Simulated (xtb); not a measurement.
xtb input:

```bash
xtb mol.xyz --gfn 2 --ohess tight --chrg 1 --uhf 1
```
mol.xyz:
```
3

Li    -0.88009767    -0.70793247    -0.71266970
O      0.12753599     0.14828918     0.12353964
H      0.75246088     0.58373617     0.64957930
```

Q: Which total energy does the run end on?

A: -4.31657 Eh (GFN2-xTB).
